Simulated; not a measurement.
Q: Charge is removed step by step from the 5s1/2 level of Au2+, starting from [Xe] 4f14 5d9. Method: Dirac Kohn-Sham, PBEsol, spin-unpolarised, spherical densities, finite nucleus; open shells fill j = l - 1/2 first; Fermi nuclear charge, rms radius 5.4371 fm; computed with a radial shooting solver on a logarithmic mesh with Libxc functionals. At the starting occupation the eigenvalue is -129.60 eV. Estimate the energy to remove one whole electron from this level, the eigenvalue at the end, and how far E(n) bends from a straight line.

A: Delta-SCF 138.21 eV; final eigenvalue -147.07 eV; the deviation from the straight line is -2.185 eV at 0.5 electron removed, the largest on the grid computed. Slater's transition state (half an electron removed) gives 138.15 eV. Integrating minus the eigenvalue over the occupation (Janak's theorem) gives 138.21 eV. The mean slope of the eigenvalue, de/dn, is 17.5 eV per electron.

Timing: 11 timed runs behind this took 0.21 s of wall time each, on one thread (processor not recorded).
